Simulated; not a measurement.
The structure below was handed to an optimiser as a first guess. [NH4]+, start shape: square pyramidal with the centre at the apex.

```xyz
5

N      0.0000     0.0000     0.3399
H      0.9111     0.0000    -0.0850
H      0.0000     0.9111    -0.0850
H     -0.9111     0.0000    -0.0850
H      0.0000    -0.9111    -0.0850
```
Charge +1, spin multiplicity 1.

**Question.** What does the optimisation end at, by Hartree-Fock/def2-TZVP, restricted?

**Answer.** After 5 energy evaluations the energy has fallen by 0.182 eV and the intended bonds are there, in a shape that is square pyramidal with the centre at the apex. The end point (C4v): saddle of order 3, 1397i, 84i, 84i cm⁻¹. The lowest imaginary mode moves mainly H2, H3, H4, H5. The symmetry of the start probably held the run here.
Pushed off the saddle, the structure relaxes by a further 4.97 eV and now the bonds are those of the previous point, in a shape that is tetrahedral (now against before: H–N 1.01 against 1.05 Å; sorted bond angles differing by up to 30°). The end point (Td): minimum.

Final distances N1–H2 1.011 Å, N1–H3 1.011 Å, N1–H4 1.011 Å, N1–H5 1.011 Å; angles at N1 109, 109, 109, 109, 109, 109°.

Bonds are judged by distance (1.2 times the sum of covalent radii, 1.32 for bridging hydrogen, 1.5 where pieces are held stiffly; atoms across a flat four-ring of two O, N, S or halogen bridges, and doubly bridged s-block atoms, are not joined).
